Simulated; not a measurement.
CH$_{3}$ClMoOS$_{2}$ (`C[O][Mo](=[S])(=[S])[Cl]`) at its PBE0-D4/def2-TZVP geometry, where that method's forces vanish. The species carries charge 0 and has multiplicity 1. Mo: def2 effective core potential.

```xyz
9

C     1.4253    0.4374   -0.6165
O     0.5223    0.0982    0.4066
Mo   -1.2159   -0.3977    0.6374
S    -1.2886   -2.2585    1.6043
S    -2.0942   -0.5900   -1.2541
Cl   -2.3419    1.1306    1.8395
H     0.9016    0.5486   -1.5696
H     2.1808   -0.3478   -0.6972
H     1.9106    1.3791   -0.3504
```

**Question.** What forces (eV/Å) does B3LYP-D4/def2-TZVPP give on these atoms? (An estimate is asked.)

**Answer.** Computed: 
```
C1   0.267  0.097 -0.238
O2   0.221  0.052  0.127
Mo3 -0.066  0.084  0.110
S4  -0.008 -0.468  0.254
S5  -0.214 -0.038 -0.486
Cl6 -0.193  0.278  0.217
H7   0.041 -0.006  0.054
H8  -0.032  0.049 -0.010
H9  -0.014 -0.048 -0.028
```

B3LYP here is the variant with VWN-RPA as its local correlation; programs differ in this.

Wall-clock times of runs on this molecule (9 atoms): PBE0-D4/def2-TZVPP single point, 2.5 s; B3LYP-D4/def2-TZVPP single point, 3.4 s; PBE0-D4/def2-TZVP relaxation, 91 s; PBE0-D4/def2-TZVP vibrational analysis, 1.8 min. They ran on 4 threads of AMD EPYC 9R45. The hosts were shared, and the program was a development build.
